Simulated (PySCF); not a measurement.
The vertical singlet excitations below were computed for one of the candidates. Computed with PySCF 2.14.0, density-fitted response routines, TDDFT B3LYP/def2-SVPD, vertical, gas phase, core orbitals frozen in the response. Geometries: PBE0-D3(BJ)/def2-SVP, one conformer each.

| state | E (eV) | f |
| --- | --- | --- |
| S1 | 5.91 | 0.0070 |
| S2 | 6.05 | 0.0064 |
| S3 | 6.14 | 0.141 |
| S4 | 6.39 | 0.0093 |
| S5 | 6.44 | 0.0012 |
| S6 | 6.53 | 0.0026 |
| S7 | 6.58 | 0.0087 |
| S8 | 6.63 | 0.0016 |
| S9 | 6.69 | 0.0025 |
| S10 | 6.79 | 0.0090 |

Triplets computed (Tamm–Dancoff): 5.05, 5.33, 5.58, 5.79 eV.

Task: Which candidate is it? All have the formula C7H11FSi.
A. `CC(C)C1=C[SiH2]C=C1F`
B. `C(C)(C1C=C([SiH2]C=1)F)C`
C. `C=C[Si@@H]1CC=C(CF)C1`
D. `CC[Si@H]1C=CC=C1CF`
E. `C#CC[C@@H](C)[Si@H]1C[C@@H]1F`

Result: E. Its S1, at 5.91 eV, is the highest among the candidates; the nearest of the others has S1 at 5.33 eV. S1 is HOMO→LUMO (74%), HOMO→LUMO+2 (15%). Löwdin shares by element: HOMO carbon 45% or more, silicon 26%, fluorine 12% (atoms not listed hold the other 17%); LUMO (one of a set within 0.03 eV) carbon 46% or more (atoms not listed hold the other 54%). At the same level the other candidates give, for their lowest levels:
- `C=C[Si@@H]1CC=C(CF)C1`: 5.33 eV (f 0.002); 6.15 eV (f 0.001); 6.40 eV (f 0.061); 6.48 eV (f 0.252); 6.70 eV (f 0.164); T1 4.25 eV; HOMO -6.77, LUMO -0.75 eV
- `CC(C)C1=C[SiH2]C=C1F`: 4.42 eV (f 0.045); 5.78 eV (f 0.000); 6.01 eV (f 0.067); 6.06 eV (f 0.012); 6.08 eV (f 0.042); T1 2.84 eV; HOMO -6.58, LUMO -1.64 eV
- `CC(C)C1=C[SiH2]C(F)=C1`: 4.15 eV (f 0.043); 5.55 eV (f 0.000); 5.63 eV (f 0.006); 5.82 eV (f 0.000); 6.06 eV (f 0.065); T1 2.64 eV; HOMO -6.35, LUMO -1.63 eV
- `CC[Si@H]1C=CC=C1CF`: 4.17 eV (f 0.081); 5.38 eV (f 0.043); 5.39 eV (f 0.005); 5.87 eV (f 0.048); 6.09 eV (f 0.003); T1 2.59 eV; HOMO -6.44, LUMO -1.77 eV

The values belong to the conformer `[CH:1]#[C:2][CH2:3][C@@H:4]([CH3:5])[Si@H:6]1[CH2:7][C@@H:8]1[F:9]`: C2–C3–C4–C5 177°, C3–C4–Si6–C7 94°.

Time and hardware: 5 timed runs behind this (TDDFT B3LYP/def2-SVPD; inputs of 20 atoms) took 3 to 15 min of wall time each (median 6.1 min), on one thread of Arm Neoverse N1 or Arm Neoverse V1. The hosts were shared, so the times are rough.
